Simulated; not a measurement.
Program: an electronic-structure code. Geometries: PBE0-D4/def2-TZVP. ΔE: electronic, gas phase. CBS: MP2 limit from def2 TZ/QZ plus the TZ coupled-cluster correction, frozen cores. This one scheme is used for every species. DFT in def2-TZVPP. def2 core potentials past Kr. For Sb outer-core shells are correlated without core-valence functions, which leaves a few kJ/mol of doubt a bond. One conformer a species, not always the lowest.

Consider the formal hydrolysis of a C–Sb bond: `[CH3][SbH][CH2]S` + H₂O → `OCS` + `[CH3][SbH2]`.

CCSD(T)/CBS gives +80.1 kJ/mol.

Question: Another level gave +58.8 kJ/mol. Which?
A. PBE0/def2-TZVPP
B. MP2/def2-TZVPP
C. CCSD/def2-TZVPP
D. CCSD(T)/def2-TZVPP

Answer: A. PBE0 58.8, CCSD/def2-TZVPP 65.9, CCSD(T)/def2-TZVPP 70.2, MP2/def2-TZVPP 84.5 kJ/mol.

Largest T1 diagnostic among the species: 0.013.

In def2-TZVPP, CCSD(T) changes the Hartree–Fock value by +28.8 kJ/mol (the triples alone add +4.3 kJ/mol) and MP2 changes it by +43.1 kJ/mol. The D4 term adds +13.0 kJ/mol with B3LYP and +7.3 kJ/mol with PBE0; it sums over pairs of atoms, weighted by their polarisabilities, and B3LYP, whose exchange is more repulsive, gets the larger term.

B3LYP here is the variant with VWN-RPA as its local correlation; programs differ in this.

CCSD(T)/CBS has its own doubt, a few kJ/mol and more with outer-core shells, so smaller differences from it don't rank the levels.

Wall-clock times of runs on species here (3 to 11 atoms): PBE0-D4/def2-TZVPP single point (4 runs), 0.2 to 3.1 s each on 2 to 4 threads; PBE0-D4/def2-TZVP vibrational analysis (3 runs), 0.8 to 37 s each on 2 threads. They ran on Arm Neoverse V2 or Intel Xeon Platinum 8488C (where recorded). Some hosts were shared, so the times are rough. The program was a development build.
